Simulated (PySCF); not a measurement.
## Radial density of Bk⁷³⁺ (berkelium, charge +73)

B2PLYP, [Ar] 3d6, high-spin 5D determinant. Calculation: PySCF 2.14, in an uncontracted even-tempered set (17 s from 25 bohr⁻², ratio 2.5; 13 p from 32 bohr⁻², ratio 2.5; 7 d from 32 bohr⁻², ratio 2.5; 4 f from 120 bohr⁻², ratio 2.7; 3 g from 180 bohr⁻², ratio 2.7); scalar relativity by spin-free X2C-1e.

| r (bohr) | 4πr²ρ (e/bohr) | 4πr²(ρα − ρβ) |
| --- | --- | --- |
| 0.0108 | 135.7 | 0.0157 |
| 0.0181 | 123.5 | 0.2378 |
| 0.0304 | 172.4 | 2.1913 |
| 0.0512 | 156.1 | 12.4743 |
| 0.0861 | 114.1 | 32.9791 |
| 0.145 | 104.2 | 24.6163 |
| 0.244 | 9.779 | 2.2017 |
| 0.410 | 0.04034 | 0.0111 |

Densities and radii are taken from the X2C orbitals without a picture-change correction, which distorts them close to the nucleus.

Spin-orbit coupling is strong in this species (close to jj coupling), so the high-spin LS determinant is a model state, not a physical level.
